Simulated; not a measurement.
Reactions of C2H7FOSi, SMILES `C[SiH](F)CO`.

Calculated with an electronic-structure code (gas phase, PBE0-D4/def2-TZVP geometries, no zero-point term in ΔE). CBS: MP2 limit from def2 TZ/QZ plus the TZ coupled-cluster correction, frozen cores. This one scheme is used for every species. No spin–orbit coupling; open shells (•) take unrestricted orbitals. def2 core potentials past Kr. For Sn outer-core shells are correlated without core-valence functions, which leaves a few kJ/mol of doubt a bond. Each species was taken in one conformer, which may not be the lowest.

```json
{"reaction": "`C[SiH](F)CO` + `N#CO` → `N#COCO` + `C[SiH2]F`", "CCSD/CBS(def2) (eV)": "0.32", "CCSD(T)/CBS(def2) (eV)": "0.32"}
{"reaction": "`C[SiH](F)CO` + BH₃ → `B[SiH](C)CO` + H–F", "CCSD/CBS(def2) (eV)": "1.72", "CCSD(T)/CBS(def2) (eV)": "1.67"}
{"reaction": "`C[SiH](F)CO` → `C[Si]F` + CH₃OH", "CCSD/CBS(def2) (eV)": "1.88", "CCSD(T)/CBS(def2) (eV)": "1.90"}
{"reaction": "`C[SiH](F)CO` + CH₄ → `C[SiH](C)CO` + H–F", "CCSD/CBS(def2) (eV)": "1.57", "CCSD(T)/CBS(def2) (eV)": "1.53"}
{"reaction": "`C[SiH](F)CO` + H–F → `C[SiH](F)CF` + H₂O", "CCSD/CBS(def2) (eV)": "-0.01", "CCSD(T)/CBS(def2) (eV)": "0.01"}
{"reaction": "`C[SiH](F)CO` + `[SH][Sn][Cl]` → `C[S][Sn][Cl]` + `OC[SiH2]F`", "CCSD/CBS(def2) (eV)": "0.69", "CCSD(T)/CBS(def2) (eV)": "0.67"}
{"reaction": "`C[SiH](F)CO` + H₂O → `C[SiH](O)F` + CH₃OH", "CCSD/CBS(def2) (eV)": "-1.32", "CCSD(T)/CBS(def2) (eV)": "-1.29"}
{"reaction": "`C[SiH](F)CO` → `[CH2]O`• + `C[SiH]F`•", "CCSD/CBS(def2) (eV)": "3.70", "CCSD(T)/CBS(def2) (eV)": "3.78"}
{"reaction": "`C[SiH](F)CO` → ethanol + `F[SiH]`", "CCSD/CBS(def2) (eV)": "2.34", "CCSD(T)/CBS(def2) (eV)": "2.38"}
{"reaction": "`C[SiH](F)CO` + ethanol → `CCO[SiH](C)F` + CH₃OH", "CCSD/CBS(def2) (eV)": "-1.37", "CCSD(T)/CBS(def2) (eV)": "-1.35"}
```

Largest T1 diagnostic: 0.016, for `[CH2]O`•.

Wall times of runs on species here (2 to 15 atoms): PBE0-D4/def2-TZVP relaxation (22 runs), 0.76 to 98 s each on 2 to 4 threads, plus one NVIDIA H100 GPU for one of the runs; PBE0-D4/def2-TZVP vibrational analysis (17 runs), 0.8 s to 2.5 min each on 2 to 4 threads. They ran on various AMD EPYC and Arm Neoverse processors (where recorded). Some hosts and some GPUs were shared, and the program was a development build.
